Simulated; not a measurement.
All-electron atom: Rn XXVI in [Kr] 4d10 4f14 5s1 (the NIST ground configuration).

Method: scalar-relativistic Kohn-Sham, r2SCAN, spin-polarised, spherical densities, finite nucleus; open shells are filled with parallel spins first (spin-orbit coupling, left out, can overturn this in heavy ions); meta-GGA in the generalised Kohn-Sham scheme; Fermi nuclear charge, rms radius 5.6915 fm; computed with a radial shooting solver on a logarithmic mesh with Libxc functionals.

Energy parts (hartree):
total: -23289.6056
kinetic: 26719.9022
electron-nucleus: -56928.8039
Hartree: 7314.9222
exchange-correlation: -395.6261

Orbitals (lengths in bohr, moments of r in powers of bohr; r(90%) holds 90 % of the orbital's charge):
orbital	occ.	eigenvalue (hartree)	r(90%)
1s up	1	-3650.793	0.0277
1s down	1	-3650.781	0.0277
2s up	1	-685.8608	0.0985
2s down	1	-685.8539	0.0985
2p up	3	-585.3965	0.0947
2p down	3	-585.3892	0.0947
3s up	1	-186.4291	0.239
3s down	1	-186.4213	0.239
3p up	3	-157.8853	0.248
3p down	3	-157.8771	0.248
3d up	5	-130.5033	0.233
3d down	5	-130.4943	0.233
4s up	1	-62.11497	0.506
4s down	1	-62.09243	0.506
4p up	3	-52.65484	0.544
4p down	3	-52.63043	0.544
4d up	5	-42.21129	0.577
4d down	5	-42.18110	0.576
4f up	7	-30.85757	0.601
4f down	7	-30.82374	0.599
5s up	1	-28.25355	0.971
5s down	0	-28.06785	0.971

The highest occupied level is 5s up at -768.82 eV. Spin moment in Bohr magnetons: 1. The electron density at the nucleus is 4.09e+06 e/bohr^3 (large components only).

Time and hardware: the run behind this needed 0.21 s (wall time) on one thread (processor not recorded).
